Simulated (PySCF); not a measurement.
CH7ClGe2O

CH7ClGe2O is a small molecule, neutral, singlet. The structure, one conformer, was relaxed in the gas phase by PBE0-D3(BJ)/def2-SVP. No frequency run checks that it is a minimum.

SMILES: O[C](Cl)([GeH3])[GeH3]

```xyz
12

C     0.051    0.057   -0.573
Ge   -0.790    1.295    0.730
Ge    0.633   -1.678    0.186
O     1.143    0.604   -1.212
Cl   -1.286   -0.347   -1.789
H    -1.112    2.587   -0.045
H    -2.065    0.674    1.317
H     0.224    1.606    1.848
H    -0.575   -2.335    0.871
H     1.743   -1.409    1.219
H     1.161   -2.549   -0.961
H     0.906    1.466   -1.581
```
Atoms count from 1 in this order.

Shieldings: GIAO PBE0/pcSseg-1. Shifts are against computed references at the same level: C TMS (σ 184.4 ppm), H TMS (σ 31.27 ppm). Core levels by delta-SCF with SCAN, pcX-2 on the ionised atom and pcseg-1 elsewhere, spin-free X2C (2p3/2 is the spin-free 2p value less a third of a first-order spin-orbit splitting); from the vacuum level, for chosen atoms.

**Question.** Give the shieldings and core levels atom by atom.

**Answer.** 
```
     atoms          bonded to  σ (ppm)  δ (ppm)  core level (eV)
        C1  1 Cl + 2 Ge + 1 O     87.7     96.7        1s 292.86
       Ge2          1 C + 3 H   1517.0        -                -
       Ge3          1 C + 3 H   1520.6        -                -
        O4          1 C + 1 H    222.5        -        1s 539.45
       Cl5                1 C    650.1        -     2p3/2 205.41
  H6 H7 H8               1 Ge    27.05     4.22                -
H9 H10 H11               1 Ge    26.93     4.34                -
       H12                1 O    29.49     1.77                -
```

Values are those of this one static structure, with the three H of a rotating XH3 group averaged; atoms that internal rotation interchanges would show their mean in an NMR spectrum.

**Question.** By CAM-B3LYP/def2-SVPD (TDDFT singlets, Tamm-Dancoff triplets, ionisation by delta-SCF), where does absorption start, and what does vertical ionisation take?

**Answer.** The lowest singlet lies at 5.98 eV (f 0.014), the strongest of the first 6 at 7.16 eV (f 0.168), the lowest triplet at 5.38 eV; vertical ionisation takes 9.61 eV.

Shieldings and excitations lack spin-orbit coupling, which matters at and next to atoms heavier than Zn.

The 3 runs behind this took 80 s in all, one thread each of AMD EPYC 9R45 96-Core on a shared host, launched as `OMP_NUM_THREADS=1 python cluster_run.py task.json out`.
